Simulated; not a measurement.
Reaction (formal exchange of groups at the Si–C bond): `C[SiH2]C(F)S` + `FC(F)F` → `C[SiH2]C(F)(F)F` + `FCS`

Computed with an electronic-structure code on PBE0-D4/def2-TZVP structures; ΔE is electronic, products minus reactants. CCSD(T)/CBS is the MP2 limit (def2-TZVPP, def2-QZVPP) plus CCSD(T) − MP2 in def2-TZVPP, frozen cores. This one scheme is used for every species. DFT in def2-TZVPP. Each species was taken in one conformer, which may not be the lowest.

Question: Is it downhill or uphill in electronic energy at CCSD(T)/CBS, and by how much? (An estimate is asked.)

Answer: Computed: Uphill: ΔE = +3.5 kcal/mol.

Question: What do these levels give: revPBE-D4, BHLYP-D4, CAM-B3LYP, CCSD/def2-SVP, SCS-MP2/def2-TZVPP, CCSD/CBS(def2)? (Estimate.)

Answer: Computed: revPBE-D4 3.1, BHLYP-D4 3.4, CAM-B3LYP 1.5, CCSD/def2-SVP 3.9, SCS-MP2/def2-TZVPP 4.1, CCSD/CBS(def2) 3.2 kcal/mol.

Question: What do rigid-rotor, harmonic-oscillator terms from PBE0-D4/def2-TZVP frequencies (298.15 K, 1 bar) make of the CCSD(T)/CBS value? (An estimate is asked.)

Answer: Computed: ΔZPE = -0.7 kcal/mol, ΔH = +3.0 kcal/mol, ΔS = 11 J/(mol·K), ΔG = +2.2 kcal/mol.

Largest T1 diagnostic among the species: 0.012.

From PBE to PBE0 (25 % exact exchange), in def2-TZVPP and without D4, ΔE moves by +0.8 kcal/mol. The D4 term adds +1.4 kcal/mol with B3LYP and +0.8 kcal/mol with PBE0; it sums over pairs of atoms, weighted by their polarisabilities, and B3LYP, whose exchange is more repulsive, gets the larger term.

B3LYP here is the variant with VWN-RPA as its local correlation; programs differ in this.

Wall times of runs on species here (5 to 12 atoms): PBE-D4/def2-TZVPP single point (4 runs), 0.65 to 2.7 s each; BHLYP-D4/def2-TZVPP single point (4 runs), 0.65 to 4.6 s each; MP2/def2-QZVPP single point (3 runs), 7 to 26 s each; PBE0-D4/def2-TZVP vibrational analysis (4 runs), 11 s to 3.7 min each. They ran on 2 to 4 threads of various Arm Neoverse and Intel Xeon processors (where recorded). Some hosts were shared with other jobs. The program was a development build.
